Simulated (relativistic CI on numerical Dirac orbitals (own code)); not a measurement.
Sensitivity of the levels of Cm XLIII to α and to the nuclear radius

These numbers are calculated, not measured: Dirac-Coulomb-Breit CI, orbitals from a KLI potential per configuration, derivatives by finite differences, unscaled Slater integrals, QED left out (own radial code, finite nucleus).

Configurations in the expansion (outside the closed core [Ar] 3d10 4p6 4d10): 4s²4f⁸, 4s4f⁹, 4f¹⁰. Levels of other configurations are missing.

With x = (α/α₀)² − 1 an excitation energy changes as ω = ω₀ + qx; K = 2q/ω₀ is the relative enhancement. Terms are leading LS components, so labels can repeat. The field-shift factor is F = δν/δ⟨r²⟩ for the transition from the lowest level.

Lowest level 4s²4f⁸ ⁵G6.

| Level | ω₀ (cm⁻¹) | q (cm⁻¹) | F (GHz/fm²) |
| --- | --- | --- | --- |
| 4s²4f⁸ ⁵D4 | 15179.5 | -6878 | -0.398 |
| 4s²4f⁸ ³P2 | 55180.1 | 7254 | 2.18 |
| 4s²4f⁸ ⁷F5 | 92180.3 | 124600 | 16 |
| 4s²4f⁸ ³P0 | 100426.0 | 52330 | 8.22 |
| 4s²4f⁸ ⁷F6 | 105351.0 | 96860 | 13.4 |
| 4s²4f⁸ ⁷F3 | 107047.9 | 123800 | 16.2 |
| 4s²4f⁸ ⁵D1 | 129668.6 | 135900 | 18.1 |
| 4s²4f⁸ ⁵D4 | 134799.8 | 101500 | 14.7 |
| 4s²4f⁸ ³M10 | 139369.2 | 97170 | 14.8 |
| 4s²4f⁸ ³I7 | 145599.9 | 99700 | 15 |
| 4s²4f⁸ ³K8 | 160238.7 | 102200 | 15.7 |
| 4s²4f⁸ ³G5 | 162800.3 | 109400 | 16.4 |
| 4s²4f⁸ ⁵K9 | 167699.8 | 103900 | 16.2 |

At this charge energies of transitions that change n are usually good to better than 1 %, and those within a shell (Δn = 0) to a few per cent.

Question: Which transition from the lowest level has the largest |K|?

Answer: 4s²4f⁸ ⁷F5 at 92180.3 cm⁻¹, K = 2.7.
